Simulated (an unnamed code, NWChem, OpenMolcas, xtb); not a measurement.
## How methods differ on CH3F3Si (methyltrifluorosilane)

CH3F3Si has 8 atoms, charge 0, and is taken as a singlet. As SMILES, `C[Si](F)(F)F`. The coordinates come from a PBE0-D4/def2-TZVP relaxation.

```xyz
8

C    -0.8053   -0.1827    0.5240
Si    0.7028    0.1415   -0.4564
F     1.9734   -0.5472    0.1792
F     0.5694   -0.4030   -1.9324
F     1.0140    1.6860   -0.5578
H    -1.0022   -1.2552    0.5795
H    -0.6903    0.1999    1.5401
H    -1.6698    0.3037    0.0679
```

Quantity: the HOMO–LUMO gap, in eV. The values are calculated.

| level | kind | program | value (eV) | CPU time |
| --- | --- | --- | --- | --- |
| GFN2-xTB | semi-empirical | xtb | 8.81 | – |
| HF/6-31G* (spherical functions) | Hartree–Fock | unnamed code | 19.19 | 3.1 s |
| SVWN5/6-31G* (spherical functions) | LDA | OpenMolcas | 9.24 | – |
| BLYP/6-31G* (spherical functions) | GGA | NWChem | 9.18 | – |
| TPSS/6-31G* (spherical functions) | meta-GGA | NWChem | 9.71 | – |
| BHLYP/6-31G* (spherical functions) | global hybrid | NWChem | 14.25 | – |
| PBE0/6-31G* (spherical functions) | global hybrid | unnamed code | 11.95 | 7.1 s |
| CAM-B3LYP/6-31G* (spherical functions) | range-separated hybrid | NWChem | 14.28 | – |
| PBE-QIDH/6-31G* (spherical functions) | double hybrid | unnamed code | 16.40 | 10 s |

The values span 8.81 to 19.19 eV. Orbital gaps aren't excitation energies, and those of double hybrids come from the SCF part alone; they tend to grow with the share of exact exchange. CPU times are rough (shared hosts, several kinds of processor): they show what a rung costs within a factor of a few.

Hardware for the timed runs behind this: one thread of various AMD EPYC, Arm Neoverse and Intel Xeon processors. The machines were shared, and the unnamed code was a development build.
